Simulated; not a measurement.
Start from `CC(F)(F)CF` and change one atom or group to get `CC(F)C(F)(F)CF`.

PBE0-D4/def2-TZVP geometries, multiplicity 1. Each molecule was computed in one conformer, which needn't be the lowest.

| property | `CC(F)(F)CF` |
| --- | --- |
| HOMO–LUMO gap (B3LYP/def2-TZVPP) / eV | 10.17 |
| LUMO energy (PBE0/def2-TZVPP) / eV | 1.24 |
| LUMO energy (ωB97M-V/def2-TZVPP) / eV | 2.70 |
| HOMO energy (ωB97M-V/def2-TZVPP) / eV | -11.91 |
| HOMO energy (B3LYP/def2-TZVPP) / eV | -9.30 |
| size of the dipole moment (B3LYP/def2-TZVPP) / D | 1.67 |

Problem. What does the change do to each property? (Best estimate.)

Solution. The program gave:
```json
{"property": "HOMO–LUMO gap (B3LYP/def2-TZVPP) / eV", "`CC(F)C(F)(F)CF`": "10.17", "shift": "0.00"}
{"property": "LUMO energy (PBE0/def2-TZVPP) / eV", "`CC(F)C(F)(F)CF`": "1.36", "shift": "0.12"}
{"property": "LUMO energy (ωB97M-V/def2-TZVPP) / eV", "`CC(F)C(F)(F)CF`": "2.87", "shift": "0.17"}
{"property": "HOMO energy (ωB97M-V/def2-TZVPP) / eV", "`CC(F)C(F)(F)CF`": "-11.73", "shift": "0.18"}
{"property": "HOMO energy (B3LYP/def2-TZVPP) / eV", "`CC(F)C(F)(F)CF`": "-9.16", "shift": "0.14"}
{"property": "size of the dipole moment (B3LYP/def2-TZVPP) / D", "`CC(F)C(F)(F)CF`": "0.52", "shift": "-1.15"}
```

Dipoles are sizes alone; their direction can turn.

Positive LUMOs are unbound, so they and the gaps depend on the basis.

B3LYP here is the variant with VWN-RPA as its local correlation; programs differ in this.

Wall-clock times of runs on species here (11 to 14 atoms): PBE0-D4/def2-TZVPP single point (2 runs), 2 to 12 s each on 2 to 4 threads, plus one NVIDIA H100 GPU for one of the runs; PBE0-D4/def2-TZVP vibrational analysis, 2 min on 4 threads. They ran on AMD EPYC 7R13 or Arm Neoverse V2. The hosts and some GPUs were shared with other jobs. The program was a development build.
